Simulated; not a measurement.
One composition, many first guesses: Ge(OEt)4, drawn as CC[O][Ge]([O]CC)([O]CC)[O]CC. Multiplicity 1 throughout.

Each start was first relaxed at a cheaper level, as named. Atoms are numbered as in the pre-relaxed start A:

```xyz
33

C      3.2317     0.8761     0.1069
C      2.0141     1.3233     0.8987
O      0.8184     1.2196     0.1373
Ge    -0.1430    -0.2225    -0.1142
O     -1.2114    -0.6512     1.2049
C     -2.4544    -0.0301     1.5006
C     -2.2926     1.4014     1.9845
O     -1.1972     0.0495    -1.4819
C     -0.8716     0.6879    -2.7088
C     -0.8976     2.2028    -2.5850
O      0.9871    -1.5416    -0.3304
C      0.6865    -2.9308    -0.2942
C      0.6299    -3.4603     1.1295
H      3.3278     1.4708    -0.7977
H      3.1128    -0.1677    -0.1721
H      4.1289     0.9921     0.7093
H      2.0936     2.3846     1.1600
H      1.9340     0.7392     1.8203
H     -2.8994    -0.6535     2.2842
H     -3.1002    -0.0533     0.6180
H     -1.8379     1.9987     1.1964
H     -1.6468     1.4306     2.8587
H     -3.2629     1.8196     2.2401
H      0.1107     0.3598    -3.0630
H     -1.6338     0.3468    -3.4185
H     -1.8814     2.5336    -2.2621
H     -0.6632     2.6575    -3.5440
H     -0.1639     2.5141    -1.8454
H     -0.2603    -3.1323    -0.8049
H      1.4973    -3.4128    -0.8522
H      0.4192    -4.5266     1.1206
H     -0.1534    -2.9389     1.6741
H      1.5788    -3.2861     1.6304
```
Charge 0, spin multiplicity 1.

The numbers are results of PBE0/def2-SVP, restricted, not measurements.

|  | start | first stationary point | final structure | point group; torsions C1-C2-O3-Ge4, C2-O3-Ge4-O5 (°) | ΔE (kcal/mol) |
|---|---|---|---|---|---|
| A | reference geometry (rough xTB geometry); pre-relaxed with GFN2-xTB | very flat minimum | same bonds | C1; 89, 72 | 0.1 |
| B | torsions set: C1-C2-O3-Ge4 = -60 deg, C2-O3-Ge4-O5 = 180 deg; pre-relaxed with GFN2-xTB | minimum | same bonds | C1; -83, -163 | 0.0 |
| C | torsions set: C1-C2-O3-Ge4 = 180 deg, C2-O3-Ge4-O5 = 0 deg; pre-relaxed with GFN2-xTB | very flat minimum | same bonds | C1; -90, 41 | 0.0 |
| D | torsions set: C1-C2-O3-Ge4 = 0 deg, C2-O3-Ge4-O5 = 0 deg; pre-relaxed with GFN2-xTB | minimum | same bonds | C2; -82, 81 | 0.1 |

ΔE is the electronic energy of the final structure above the lowest one found. Bonds are judged by distance (1.2 times the sum of covalent radii, 1.32 for bridging hydrogen, 1.5 where pieces are held stiffly; atoms across a flat four-ring of two O, N, S or halogen bridges, and doubly bridged s-block atoms, are not joined). These are local relaxations, not a global search.
